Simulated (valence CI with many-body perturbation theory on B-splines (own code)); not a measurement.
## Sensitivity of CI+MBPT for Bh76+

Calculated by configuration interaction combined with many-body perturbation theory (CI+MBPT): three valence electrons over a frozen Dirac-Fock core [Ar] 3d10, radial functions for each j: 6 s, 6 p, 5 d, 3 f, 1 g, with the one-electron correlation potential Σ1 (screened to all orders), the two-electron term Σ2, the three-electron term Σ3, Breit, model QED; selected single and double excitations, second order for the rest, scaled by the run's own slope (own B-spline code, finite nucleus).

No measured spectrum was set against this ion. As an estimate, large intervals hold to a few tenths of a per cent, small ones and those within an open d or f shell to about a per cent.

The reference run has the lowest level (4s^2 4p1/2) J=1/2 and an ionisation energy of 6759.52 eV. Its largest variational space holds 2996 state functions.

Levels are named by their leading jj configuration (3d3/2^4 stands for four electrons in 3d with j = 3/2), which in mixed levels can hold well under half, so a name can repeat and another be missing. Letters in brackets count levels of one name in rising energy.

Reference levels: (4s 4p1/2^2) J=1/2 1580800, (4s^2 4p3/2) J=3/2 5940740, (4s 4p1/2 4p3/2) J=3/2 [a] 7320090, (4s 4p1/2 4p3/2) J=5/2 7442890, (4s 4p1/2 4p3/2) J=3/2 [b] 7593580, (4s 4p1/2 4p3/2) J=1/2 7618160, (4s^2 4d3/2) J=3/2 8265010, (4p1/2^2 4p3/2) J=3/2 9165950, (4s^2 4d5/2) J=5/2 9352450, (4s 4p1/2 4d3/2) J=3/2 [a] 9524460, (4s 4p1/2 4d3/2) J=5/2 9644260, (4s 4p1/2 4d3/2) J=1/2 9821480 cm⁻¹.

Problem. Rank these changes by the mean size of the shift of these levels, smallest first.
A. logarithmic knot step 0.27 → 1.1
B. box radius (bohr) 1.4884 → 1.08
C. shift of the energy in Σ1 (hartree) 0 → -52.008
D. averaging of valence orbitals over low configurations on → off; logarithmic knot step 0.27 → 0.33

Solution. B (2.8 cm⁻¹), D (25 cm⁻¹), C (270 cm⁻¹), A (4500 cm⁻¹).

Timing: 5 timed runs behind this took 16 to 25 s of wall time each (median 23 s), on one thread of Arm Neoverse V1. The hosts were shared with other jobs.
